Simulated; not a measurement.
Species: Xe2+. Configuration: [Kr] 4d9.75 5s2 5p4 6p0.25 (fractional occupations, a model configuration). Calculated with a radial shooting solver on a logarithmic mesh with Libxc functionals: scalar-relativistic Kohn-Sham, SCAN, spin-unpolarised, spherical densities, finite nucleus; meta-GGA in the generalised Kohn-Sham scheme; Fermi nuclear charge, rms radius 4.7859 fm.

Unscreened Slater integrals over Kohn-Sham orbitals (cm^-1).

| integral | value |
|---|---|
| F0(6p,6p) | 37533 |
| F2(6p,6p) | 21098 |
| F0(6p,5p) | 46613 |
| F2(6p,5p) | 11777 |
| G0(6p,5p) | 2205.2 |
| G2(6p,5p) | 3020.4 |
| F0(6p,5s) | 47285 |
| G1(6p,5s) | 3630.2 |
| F0(6p,4d) | 49400 |
| F2(6p,4d) | 5049.4 |
| G1(6p,4d) | 1184.1 |
| G3(6p,4d) | 1187.7 |
| F0(5p,5p) | 96363 |
| F2(5p,5p) | 52260 |
| F0(5p,5s) | 102840 |
| G1(5p,5s) | 68987 |
| F0(5p,4d) | 120070 |
| F2(5p,4d) | 34242 |
| G1(5p,4d) | 10421 |
| G3(5p,4d) | 9855.6 |
| F0(5s,5s) | 111310 |
| F0(5s,4d) | 135830 |
| G2(5s,4d) | 16223 |
| F0(4d,4d) | 227330 |
| F2(4d,4d) | 115490 |
| F4(4d,4d) | 76869 |

Derived for the open shells (J is the average intra-shell exchange parameter used in DFT+U). 4d: Racah B = F2/49 - 5 F4/441 = 1485 cm^-1, C = 35 F4/441 = 6101 cm^-1, C/B = 4.11, F4/F2 = 0.666, J = (F2 + F4)/14 = 13740 cm^-1. 5p: J = F2/5 = 10450 cm^-1. 6p: J = F2/5 = 4220 cm^-1.

Cost: the run behind this took 0.13 s of wall time on one thread of AMD EPYC 7R43. The host was shared with other jobs.
